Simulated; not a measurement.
def2 core potentials replace the inner electrons of In, Sb.

## In7Sb7H20 nanodot (charge 0, multiplicity 1)

Calculation: PBE-D3(BJ)/def2-SVP.

HOMO: -5.64 eV
dipole moment: 8.35 D
LUMO: -2.74 eV
HOMO–LUMO gap: 2.90 eV
vertical ionisation energy (Delta-SCF): 7.23 eV
total energy: -82310.53 eV

```xyz
34

Sb    -2.4758     0.6839     0.6839
In    -0.9511    -0.9545     2.4189
In    -0.9511     2.4189    -0.9545
Sb     0.6901    -2.4752     0.6844
Sb     0.6901     0.6844    -2.4752
In     2.4273    -0.9543    -0.9543
In    -4.3936    -0.9084    -0.9084
Sb    -2.3245    -2.3237    -2.3237
In    -0.9074    -4.3915    -0.9069
In    -0.9074    -0.9069    -4.3915
Sb     0.8568     0.8623     3.8722
Sb     0.8568     3.8722     0.8623
In     2.7138     2.7051     2.7051
Sb     3.8820     0.8561     0.8561
H     -3.2649     1.7679     1.7679
H     -1.7817    -1.7874     3.7066
H     -1.7817     3.7066    -1.7874
H      1.7707    -3.2671     1.7701
H      1.7707     1.7701    -3.2671
H      3.7098    -1.7897    -1.7897
H     -5.1440     0.2781    -1.9379
H     -5.1440    -1.9379     0.2781
H     -3.3209    -3.3205    -3.3205
H      0.2703    -5.1465    -1.9425
H     -1.9328    -5.1319     0.2885
H      0.2703    -1.9425    -5.1465
H     -1.9328     0.2885    -5.1319
H     -0.0184     1.7991     5.0208
H      1.7665    -0.0022     5.0504
H     -0.0184     5.0208     1.7991
H      1.7665     5.0504    -0.0021
H      3.7173     3.7076     3.7076
H      5.0455    -0.0129     1.7803
H      5.0455     1.7803    -0.0129
```
Charge 0, spin multiplicity 1.
